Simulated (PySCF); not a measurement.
A species of formula C4H10Si has this rotational fingerprint, computed with PBE0-D3(BJ)/def2-SVP geometry optimisation, gas phase in PySCF:

* Rotational constants: A = 5469, B = 4116, C = 2649 MHz
* Dipole components: |μa| = 0.70 D, |μb| = 0.00 D, |μc| = 0.00 D
* Inertial defect: -24.42 u·Å²
* κ: 0.04

Problem. Which structure is it? (One computed conformer of each.)
A. `[CH2:1]=[C:2]([CH3:3])[SiH2:4][CH3:5]` with C1–C2–Si4–C5 -123°
B. SiHMe2(vinyl) (`C[SiH](C=C)C`)
C. `[CH2:1]=[CH:2][CH2:3][CH2:4][SiH3:5]` with C1–C2–C3–C4 118°, C2–C3–C4–Si5 180°
D. `[CH2:1]1[CH2:2][CH2:3][SiH2:4][CH2:5]1` with C5–C1–C2–C3 -50°, C1–C2–C3–Si4 37°, C2–C3–Si4–C5 -13°, C3–Si4–C5–C1 -13°

Solution. D. It is C1CC[SiH2]C1, an asymmetric top, point group C2. The candidates at the same level (rigid rotor, commonest isotopes):

| SMILES | A (MHz) | B (MHz) | C (MHz) | μa (D) | μb (D) | μc (D) | Δ (u·Å²) | point group | rotor |
| --- | --- | --- | --- | --- | --- | --- | --- | --- | --- |
| [H][Si](C)(C)C=C | 5221 | 2585 | 1971 | 0.18 | 0.00 | 0.52 | -35.88 | – | asymmetric top |
| C=C(C)[SiH2]C | 5813 | 2527 | 2058 | 0.04 | 0.75 | 0.45 | -41.38 | C1 | asymmetric top |
| C=CCC[SiH3] | 15635 | 1381 | 1364 | 0.43 | 0.35 | 0.01 | -27.86 | C1 | near-prolate asymmetric top |
| C1CC[SiH2]C1 | 5469 | 4116 | 2649 | 0.70 | 0.00 | 0.00 | -24.42 | C2 | asymmetric top |

`C=C(C)[SiH2]C` has B 39 % too low; `C=CCC[SiH3]` has A 186 % too high; `[H][Si](C)(C)C=C` has B 37 % too low. In the right answer the symmetry axis of this C2 structure is a, so μb and μc vanish by symmetry. No structure here is proved a minimum.

Run times: 4 timed runs behind this (PBE0-D3(BJ)/def2-SVP geometry optimisation; inputs of 15 atoms) took 26 to 73 s of wall time each, on one thread of Arm Neoverse V2 (where recorded). Some hosts were shared, so the times are rough.
